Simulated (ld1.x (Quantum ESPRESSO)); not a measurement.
# Scattering properties, ultrasoft potential for neptunium

ld1.x (Quantum ESPRESSO) 7.5 input, shortened:

```
&input
   title='Np', zed=93., rel=1, dft='PZ', iswitch=3,
   config='[Rn] 5f4 6d1 7s2 7p0'
 /
 &inputp
   pseudotype=3, tm=.true., lloc=-1, rcloc=1.75,
   nlcc=.true., new_core_ps=.true., rcore=1.30,
   which_augfun='PSQ', rmatch_augfun_nc=.true.
 /
8
6S  1  0   2.00   0.00  2.20  2.90  0.0
7S  2  0   2.00   0.00  2.20  2.90  0.0
6P  2  1   6.00   0.00  2.40  2.50  0.0
7P  3  1   0.00   0.00  2.40  2.50  0.0
6D  3  2   1.00   0.00  2.15  2.50  0.0
6D  3  2   0.00   1.70  2.15  2.50  0.0
5F  4  3   4.00   0.00  1.20  1.25  0.0
5F  4  3   0.00   1.90  1.20  1.25  0.0
 &test
   configts(1)='5f4 6s2 6p6 6d1 7s2 7p0'
 /
```

The phase is arctan(r·u′/u) with u = r·R(r), unwrapped; energies in Ry, scanned from -6 to 5 Ry. A pole is an energy at which the radial function vanishes at the test radius. The pseudo phase is shifted by a multiple of π to meet the all-electron one at the reference energy, and phase errors are pseudo minus all-electron; the curves can meet again beyond the range given. Levels narrower than the energy grid can be missing from the lists of poles.

Problem. For each channel, where are the poles, and over which energies does the pseudopotential scatter like the atom?

Solution.

| channel | radius (bohr) | reference energy (Ry) | poles, all-electron | poles, pseudo | unbroken range about the reference energy with phases within 0.05 rad | phase error 1 Ry above the reference energy (rad) |
| --- | --- | --- | --- | --- | --- | --- |
| s | 3.15 | -0.33 | -3.65, 1.94 | -3.65, 2.84 | -3.7 to 1.5 | +0.042 |
| p | 3.15 | -0.09 | -1.61, 3.59 | -1.61, 3.49 | below 4.6 | -0.002 |
| d | 3.15 | -0.18 | 0.68 | 0.68 | the whole range | -0.000 |
| f | 3.15 | -0.32 | -0.24, 3.52 | -0.25, 3.52 | the whole range | +0.000 |

The ghost test of this file was not conclusive. Its overlap operator is not positive definite in a basis up to 400 Ry (lowest eigenvalue s -0.0036), so the file is unfit for use: the generalised eigenproblem breaks down once the basis is large enough, and its test numbers describe a broken file.

Phases in the d channel:

| E (Ry) | all-electron | pseudo |
| --- | --- | --- |
| -6.00 | 1.438 | 1.438 |
| -5.74 | 1.435 | 1.435 |
| -5.48 | 1.431 | 1.431 |
| -5.22 | 1.428 | 1.428 |
| -4.96 | 1.424 | 1.424 |
| -4.70 | 1.419 | 1.419 |
| -4.44 | 1.414 | 1.414 |
| -4.18 | 1.409 | 1.409 |
| -3.92 | 1.403 | 1.403 |
| -3.66 | 1.397 | 1.397 |
| -3.40 | 1.389 | 1.389 |
| -3.14 | 1.381 | 1.381 |
| -2.88 | 1.371 | 1.371 |
| -2.62 | 1.359 | 1.359 |
| -2.36 | 1.345 | 1.345 |
| -2.10 | 1.327 | 1.327 |
| -1.84 | 1.305 | 1.305 |
| -1.58 | 1.275 | 1.275 |
| -1.32 | 1.232 | 1.232 |
| -1.06 | 1.165 | 1.165 |
| -0.80 | 1.042 | 1.041 |
| -0.54 | 0.745 | 0.745 |
| -0.28 | -0.161 | -0.161 |
| -0.02 | -1.080 | -1.080 |
| 0.24 | -1.384 | -1.384 |
| 0.50 | -1.515 | -1.515 |
| 0.76 | -1.593 | -1.593 |
| 1.02 | -1.649 | -1.649 |
| 1.28 | -1.698 | -1.698 |
| 1.54 | -1.748 | -1.748 |
| 1.80 | -1.805 | -1.805 |
| 2.06 | -1.881 | -1.881 |
| 2.32 | -1.995 | -1.996 |
| 2.58 | -2.202 | -2.205 |
| 2.84 | -2.650 | -2.661 |
| 3.10 | -3.452 | -3.477 |
| 3.36 | -4.033 | -4.052 |
| 3.62 | -4.295 | -4.308 |
| 3.88 | -4.428 | -4.439 |
| 4.14 | -4.507 | -4.517 |
| 4.40 | -4.559 | -4.570 |
| 4.66 | -4.598 | -4.609 |
| 4.92 | -4.628 | -4.639 |

Time and hardware: the run behind this took 2.1 s on one thread (processor not recorded).
